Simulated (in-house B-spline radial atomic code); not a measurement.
Ionising the berkelium ion Bk⁵⁺ with different functionals

Computed with a B-spline radial code for spherical atoms: four-component Dirac-Coulomb Hamiltonian, Fermi nucleus of rms radius 5.81532 fm, spin-restricted, spherical fractional occupations for the functionals. The ionisation energy is the difference of two self-consistent energies, [Rn] 5f6 → [Rn] 5f5, without Breit or QED terms; ε is the level of the shell that loses the electron (mean over j). The electron is taken from both j subshells in proportion to 2j + 1, so the result is a j average, not the step between ground levels.

Hybrids are left out here: with spherical fractional occupations of an open shell their exact exchange keeps a self-interaction that integer-occupation calculations don't have.

```
           method  rung  ΔSCF (eV)  -ε(5f) (eV)
         LDA VWN5   LDA      73.42        64.45
 relativistic LDA   LDA      73.63        64.66
         LDA PW92   LDA      73.41        64.44
LDA exchange-only   LDA      71.51        62.58
              PBE   GGA      73.15        64.19
           PBEsol   GGA      73.19        64.23
             BLYP   GGA      72.86        63.91
             RPBE   GGA      73.11        64.14
             PW91   GGA      73.22        64.26
             BP86   GGA      73.24        64.27
             AM05   GGA      73.23        64.26
             OLYP   GGA      73.67        64.66
```

(1) How do they compare with the NIST value?

Results:

(1) NIST lists 70 eV ± 2 (tabulated theory, ground level to ground level). Errors run from +1.41 to +3.57 eV; all lie within about twice that uncertainty, so the table can't rank the methods.

Time and hardware: 12 timed runs behind this took 2.6 to 2.9 s of wall time each (median 2.8 s), on one thread (processor not recorded).
